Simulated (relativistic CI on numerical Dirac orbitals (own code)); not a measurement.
Calculated at this level of theory: Dirac-Coulomb-Breit CI, orbitals from a KLI potential per configuration, model QED, unscaled Slater integrals (own radial code, finite nucleus).

CI space (outside the closed core [Ar] 3d10): 4s²4p⁶4d⁶, 4s²4p⁶4d⁵4f, 4s²4p⁵4d⁷, 4s²4p⁵4d⁶4f, 4s4p⁶4d⁷, 4s4p⁶4d⁶4f, 4s²4p⁶4d⁵5s, 4s²4p⁶4d⁴4f5s, 4s²4p⁶4d⁵5d, 4s²4p⁶4d⁵6s, 4s4p⁶4d⁶5s, 4p⁶4d⁸, 4p⁵4d⁹, 4p⁵4d⁸4f, 4s²4p⁶4d⁴5s², 4s²4p⁶4d³4f5s², 4s²4p⁵4d⁴4f5s², 4s4p⁶4d⁴4f5s². Double excitations out of closed p, d and f shells are left out; levels of such configurations are missing from the list, as are those of other unlisted configurations, and high levels can miss mixing partners.

At this charge energies of transitions that change n are usually good to better than 1 %, and those within a shell (Δn = 0) to a few per cent.

Outline of the computed level scheme of Rf LXIII. Lowest level of each configuration: 4s²4p⁶4d⁶ ³F4 at 0.000 eV; 4s²4p⁶4d⁵4f ³H°4 at 333.821 eV; 4s²4p⁵4d⁷ ⁵G°6 at 392.367 eV.

Some strong electric-dipole decays among the lowest 45 levels: 4s²4p⁶4d⁵4f ³G°5 → 4s²4p⁶4d⁶ ³F4 (2.6e+11 s⁻¹); 4s²4p⁶4d⁵4f ³D°3 → 4s²4p⁶4d⁶ ³P2 (1.8e+11 s⁻¹); 4s²4p⁶4d⁵4f ³D°2 → 4s²4p⁶4d⁶ ³P2 (7.6e+10 s⁻¹); 4s²4p⁶4d⁵4f ³F°4 → 4s²4p⁶4d⁶ ³F4 (5.9e+10 s⁻¹); 4s²4p⁶4d⁵4f ³D°3 → 4s²4p⁶4d⁶ ³F4 (3.0e+10 s⁻¹); 4s²4p⁶4d⁵4f ³H°4 → 4s²4p⁶4d⁶ ³F4 (1.2e+10 s⁻¹).

LS names give the leading component of a level, which can be under half, so a name can repeat, a term be missing and a line seem to break the LS rules.

Run time: the run behind this took 8.7 s of wall time on one thread of Intel Xeon 6975P-C (Granite Rapids). The host was shared with other jobs.
